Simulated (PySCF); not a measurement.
B3LYP has the VWN-RPA correlation part, as in Gaussian. Excitations are Tamm–Dancoff values on a coarser integration grid. The basis has no diffuse functions, so Rydberg states are missing or too high.

Cartesian coordinates (Å):
```xyz
14

C      2.0295     1.0699    -0.7735
C      1.6097     0.0367    -0.0470
C      0.2092    -0.2984     0.2054
C     -0.1452    -1.3574     0.9490
O     -0.6552     0.5655    -0.3858
C     -2.0415     0.3384    -0.2090
H      3.0849     1.2572    -0.9182
H      1.3303     1.7508    -1.2392
H      2.3253    -0.6351     0.4122
H      0.6262    -1.9812     1.3741
H     -1.1694    -1.6273     1.1510
H     -2.5508     1.1294    -0.7541
H     -2.3362    -0.6343    -0.6134
H     -2.3168     0.3858     0.8486
```
Charge 0, multiplicity 1.

Problem. Predict the brightest of the four lowest singlets (TDA), LUMO and total energy from B3LYP-D3(BJ)/def2-TZVP run with PySCF.

Solution. 
The brightest of the four lowest singlets (TDA) comes out as 6.68 eV. The LUMO is -0.83 eV. The total energy is -270.6487 Ha.
